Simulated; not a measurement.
The same path of ClH₃Sn (5 atoms, charge 0, multiplicity 1) was run twice with different band settings. Lost on the way: Sn1–H3. Made: Cl2–H3.

Level of theory: RKS BHLYP-D4/def2-mTZVP.

Relaxed end points:

```xyz
5
Properties=species:S:1:pos:R:3
Sn 0.324 0.000 0.067
Cl 0.729 0.000 2.385
H 1.855 0.000 -0.660
H -0.557 1.410 -0.262
H -0.557 -1.410 -0.262
```

```xyz
5
Properties=species:S:1:pos:R:3
Sn -0.247 0.000 -0.956
Cl 1.567 0.000 1.495
H 2.705 0.000 0.889
H -1.116 1.264 -0.080
H -1.116 -1.264 -0.080
```

Common settings: movable images 9; climbing image yes; spring 5.0 eV/Å²; optimiser quadratic models (default); start path through a guess of the saddle point; force threshold 0.03 eV/Å; end points relaxed.

| run | iteration limit |
| --- | --- |
| 1 | 60 |
| 2 | 10 |

(1) What does each run give, and how far can it be trusted?

Results:

(1) Run 1: converged after 9 iterations, highest image 2.416 eV above the first end. A vibrational analysis at the climbing image gives one clearly imaginary mode, 1194i cm⁻¹: a first-order saddle point.
Run 2: converged after 9 iterations, highest image 2.416 eV above the first end. Another band between the same ends (9 images) ends at a top of the same energy, where a vibrational analysis finds 1 clearly imaginary mode.
The orbitals stay closed-shell, which can raise the energy where a bond breaks towards radicals; this wasn't checked here.

Wall times: BHLYP-D4/def2-mTZVP relaxation (2 runs, 5 atoms), 12 to 19 s each; BHLYP-D4/def2-mTZVP vibrational analysis, 26 s; BHLYP-D4/def2-mTZVP path search (2 runs, 5 atoms), 2.7 min each. They ran on one thread of Intel Xeon Platinum 8559C (Emerald Rapids). Each time covers all that its run computed. The hosts were shared, so the times are rough. The program was a development build.
